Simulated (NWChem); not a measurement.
|  | SMILES | formula | geometry optimised at |
|---|---|---|---|
| A | O=CO[SiH2]Cl | CH3ClO2Si | PBE0/def2-SVP |
| B | C#C[Si@@H](N)Cl | C2H4ClNSi | PBE-D3(BJ)/def2-SVP |
| C | N1[SiH2]N[SiH]1O | Si2N2H6O | B3LYP/6-31G* (spherical d) |
| D | FC([SiH3])([SiH3])F | CH6F2Si2 | PBE-D3(BJ)/def2-SVP |

Task: Rank by solvation free energy in water, lowest first, as NWChem gives it at PBE0/def2-SVP with SMD on gas-phase geometries. Flexible species stand in one conformer each, which need not be the lowest.

Result: C (-4.2 kcal/mol), B (-2.2 kcal/mol), A (-1.4 kcal/mol), D (3.0 kcal/mol)
